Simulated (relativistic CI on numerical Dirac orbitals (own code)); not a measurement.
## One change at a time: Ra LXII

Base calculation: Dirac-Coulomb-Breit CI, KLI orbitals optimised for each configuration, model QED (radiative potential, 1s self-energy scaled to tabulated hydrogen-like ionisation energies), unscaled Slater integrals.

Configuration list (outside the closed core [Ne]): 3s2 3p6 3d9, 3s2 3p5 3d10, 3s 3p6 3d10, 3s2 3p6 3d8 4s, 3s2 3p6 3d8 4p, 3s2 3p4 3d10 4s, 3s2 3p6 3d8 4d, 3s2 3p4 3d10 4p, 3s2 3p5 3d9 4s, 3s2 3p6 3d8 4f, 3s2 3p4 3d10 4d, 3s2 3p5 3d9 4p, 3s 3p5 3d10 4s, 3s2 3p6 3d7 4s2, 3s 3p5 3d10 4p, 3s2 3p5 3d9 4d. Levels of other configurations are missing.

Variants: (1) non-relativistic limit. Shifts of the energy above 3s2 3p6 3d9 2D_5/2, in eV, for the lowest level and the first level of each name with at least 55 % of one term (blank where a level changes its place among those of its configuration and J or its character, or is not in the variant):

```tsv
Level	Base	Δ(1)
3s2 3p6 3d9 2D_5/2	0.00	0.00
3s2 3p6 3d9 2D_3/2	153.64	-153.64
3s2 3p5 3d10 2P°_3/2	639.70	-184.04
3s2 3p5 3d10 2P°_1/2	1379.59	-923.93
3s 3p6 3d10 2S_1/2	1699.88	-988.37
3s2 3p6 3d8 4s 4F_9/2	2482.01	+395.48
3s2 3p6 3d8 4s 2F_7/2	2485.97	
3s2 3p6 3d8 4s 4F_7/2	2634.89	
3s2 3p6 3d8 4s 4F_5/2	2636.00	
3s2 3p6 3d8 4p 2P°_1/2	2651.69	
3s2 3p6 3d8 4s 2G_9/2	2652.99	+249.46
3s2 3p6 3d8 4s 2G_7/2	2654.00	+248.45
3s2 3p6 3d8 4s 2P_1/2	2656.70	+242.95
3s2 3p6 3d8 4p 2H°_9/2	2783.47
```

At this charge energies of transitions that change n are usually good to better than 1 %, and those within a shell (Δn = 0) to a few per cent.

Ionisation energy from the two ground configurations alone: base 6717.96 eV. The NIST ASD value (theoretical) is 6718 eV.

LS names give the leading component of a level, which can be under half, so a name can repeat, a term be missing and a line seem to break the LS rules.

Run times: of two timed runs behind this, the shorter needed 0.32 s of wall time and the longer 0.61 s, on one thread (processor not recorded).
